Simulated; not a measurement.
Ca+, 19 electrons, occupied as [Ar] 4s1.

Calculated with a radial shooting solver on a logarithmic mesh with Libxc functionals: non-relativistic Kohn-Sham, exchange-only LDA, spin-polarised, spherical densities, point nucleus; open shells are filled with parallel spins first.

Energy parts (hartree):
| part | energy |
|---|---|
| total | -673.97162 |
| kinetic | 673.97162 |
| electron-nucleus | -1595.35665 |
| Hartree | 279.83140 |
| exchange | -32.41798 |

Orbitals (lengths in bohr, moments of r in powers of bohr; <r^-3> diverges for s and p1/2; r(90%) holds 90 % of the orbital's charge):
| orbital | occ. | eigenvalue (hartree) | r(90%) | <r^-3> | <r^4> |
|---|---|---|---|---|---|
| 1s up | 1 | -144.0989 | 0.138 | - | 0.0001671 |
| 1s down | 1 | -144.0978 | 0.138 | - | 0.0001671 |
| 2s up | 1 | -15.23069 | 0.573 | - | 0.04562 |
| 2s down | 1 | -15.22948 | 0.573 | - | 0.04562 |
| 2p up | 3 | -12.46783 | 0.543 | 182.7 | 0.03752 |
| 2p down | 3 | -12.46674 | 0.543 | 182.7 | 0.03751 |
| 3s up | 1 | -1.90372 | 1.75 | - | 4.067 |
| 3s down | 1 | -1.89975 | 1.75 | - | 3.983 |
| 3p up | 3 | -1.22917 | 1.98 | 19.36 | 6.695 |
| 3p down | 3 | -1.22294 | 1.96 | 19.55 | 6.335 |
| 4s up | 1 | -0.32581 | 5.32 | - | 338.5 |
| 4s down | 0 | -0.24789 | 5.44 | - | 374.2 |

The highest occupied level is 4s up at -8.866 eV. Summed over all electrons, <r^2> = 30.67 bohr^2, which gives a Langevin (diamagnetic) susceptibility term of -24.3 x 10^-6 cm^3/mol. For comparison, the ionisation energy in NIST's Atomic Spectra Database is 11.872 eV (measured). In exact Kohn-Sham theory the highest level is minus the ionisation energy, but local and semilocal functionals leave it too shallow, through self-interaction and a potential that decays too fast; potentials with the right tail come closer. Virial ratio -V/T = 2.00000. The density falls to 0.001 e/bohr^3 at r = 4.32 bohr. The electron density at the nucleus is 5292 e/bohr^3. Spin moment in Bohr magnetons: 1. The spin density at the nucleus is 2.524 e/bohr^3 (1s 0.028, 2s -0.003, 3s -0.077, 4s 2.576), a Fermi contact field of 132 T.

Timing: the calculation behind this took 0.11 s (wall time) on one thread (processor not recorded).
